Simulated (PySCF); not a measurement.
## Solvent effects on NMR parameters

Geometry:
```csv
atom,x (Å),y (Å),z (Å)
C1,-2.714,0.706,-0.456
C2,-2.245,-0.554,0.261
P3,-0.515,-0.420,0.806
O4,-0.266,0.787,1.679
C5,0.533,-0.459,-0.680
C6,2.032,-0.596,-0.409
C7,2.548,0.381,0.656
O8,2.032,1.665,0.509
H9,-3.792,0.659,-0.665
H10,-2.521,1.591,0.167
H11,-2.194,0.848,-1.416
H12,-2.360,-1.461,-0.356
H13,-2.827,-0.714,1.183
H14,-0.275,-1.677,1.439
H15,0.344,0.512,-1.169
H16,0.171,-1.251,-1.356
H17,2.276,-1.628,-0.102
H18,2.557,-0.421,-1.362
H19,2.318,-0.026,1.661
H20,3.649,0.428,0.586
H21,1.177,1.652,0.986
```

GIAO PBE0/pcSseg-1 in PySCF 2.14 on one PBE0-D3(BJ)/def2-SVP conformer, non-relativistic, equivalent nuclei averaged. Solvents enter as an IEF-PCM continuum (chloroform with ε = 4.7) around the gas-phase geometry. Shifts are referred to TMS computed in the same medium.

Gas phase, δ in ppm: C7 59.6, C6 28.8, C2 26.0, C5 24.8, C1 5.1, H14 7.01, H21 4.28, H19 3.73, H20 3.65, H15 2.40, H18 2.03, H13 1.84, H9/H10/H11 1.26, H17 1.20. Dipole moment 5.21 D.

Problem. How does each δ change in the continuum?

Solution. 
| atoms | environment | Δδ, chloroform |
| --- | --- | --- |
| C7 | sp3 CH2 bonded to O | +1.0 |
| C6 | sp3 CH2 | +0.3 |
| C2 | sp3 CH2 bonded to P | +0.2 |
| C5 | sp3 CH2 bonded to P | +0.3 |
| C1 | methyl carbon | +0.4 |
| H14 | hydrogen on a phosphorus bonded to 2 C, O | +0.07 |
| H21 | hydrogen on an alcohol oxygen | +0.02 |
| H19 | hydrogen on an sp3 CH2 bonded to O | +0.02 |
| H20 | hydrogen on an sp3 CH2 bonded to O | +0.02 |
| H15 | hydrogen on an sp3 CH2 bonded to P | -0.04 |
| H18 | hydrogen on an sp3 CH2 | +0.03 |
| H13 | hydrogen on an sp3 CH2 bonded to P | +0.13 |
| H9/H10/H11 | hydrogen on a methyl carbon | -0.03 |
| H17 | hydrogen on an sp3 CH2 | +0.16 |

Changes are relative to the gas phase. The dipole moment becomes 6.39 D in chloroform.

Problem. Which of the listed nuclei move most (in ppm), and what does the model miss? (N and O are left out, as their reference compounds move with the solvent too.)

Solution. C7 (sp3 CH2 bonded to O, +1.0 ppm) in chloroform. A continuum only polarises the solute; specific hydrogen bonds, the anisotropy of aromatic solvents and changes of geometry or conformer are outside it.

Run times: of two timed runs behind this (PBE0/pcSseg-1 NMR shielding; inputs of 21 atoms), the shorter took 38 s of wall time and the longer 39 s, on one thread of Arm Neoverse V1. The hosts were shared with other jobs, which can slow a run.
